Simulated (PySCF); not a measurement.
# How methods differ on the ionisation energy of Sg⁸⁸⁺

Sg⁸⁸⁺ [Ar] → Sg⁸⁹⁺ [Ne] 3s2 3p5 [3p1/2^2 3p3/2^3, M_J = 3/2], as a difference of total energies. Computed with PySCF 2.14 in an uncontracted even-tempered set (17 s from 40 bohr⁻², ratio 2.4; 15 p from 52 bohr⁻², ratio 2.4; 4 d from 180 bohr⁻², ratio 2.6; 4 f from 270 bohr⁻², ratio 2.6), with the two-component X2C-1e Hamiltonian. Correlated levels: 1s2 frozen; the 44 highest virtual spinors dropped. "Screened" scales the spin-orbit matrix elements by Boettger's factors to mimic the two-electron term; Breit and QED terms are absent.

| method | ionisation energy (eV) |
| --- | --- |
| GHF (spin-free) | 14149.2 |
| GMP2 (spin-free) | 14150.5 |
| GHF (screened spin-orbit) | 13617.9 |
| GMP2 (screened spin-orbit) | 13619.3 |

Breit and QED terms and the two-electron picture change are absent.

The spin-free rows lack the spin-orbit shift.

For comparison: 13600 ± 300 eV (theoretical estimate listed by NIST; NIST Atomic Spectra Database, ionization energies).
